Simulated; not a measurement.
The gradient vanishes at this geometry of [B2HO2]+.

```xyz
5

O      2.5929     0.0529    -0.4494
B      1.4052     0.0285    -0.2431
B     -0.2071    -0.0043     0.0364
O     -1.4142    -0.0285     0.2459
H     -2.3769    -0.0487     0.4102
```
Charge +1, spin multiplicity 1.

A frequency calculation with PBE/def2-TZVP, restricted follows. What does it show?

Minimum. Vibrational wavenumbers (cm⁻¹): 145, 145, 170, 170, 444, 444, 593, 1848, 2036, 3689.
